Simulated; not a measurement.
Results at the PBE0-D4/def2-TZVP geometry: HOMO energy (PBE0/def2-TZVPP) -7.64 eV; HOMO energy (ωB97M-V/def2-TZVPP) -10.05 eV; HOMO–LUMO gap (PBE0/def2-TZVPP) 7.48 eV.

Each molecule was computed in one conformer, which needn't be the lowest.

**Question.** Which molecule gave them?
A. `BN(C=N)CF`
B. `C[O][Al]1[CH2]C[O]1`
C. `C[SiH](C)CO`
D. `NCC([SiH3])S`

**Answer.** B. The others give `NCC([SiH3])S`: -6.87, -9.11, 7.08; `BN(C=N)CF`: -8.18, -10.60, 7.04; `C[SiH](C)CO`: -7.22, -9.56, 7.93.

Wall time of a run on species here: PBE0-D4/def2-TZVP vibrational analysis, 4.2 min. It ran on 4 threads of Intel Xeon Platinum 8488C. Shared host; development build.
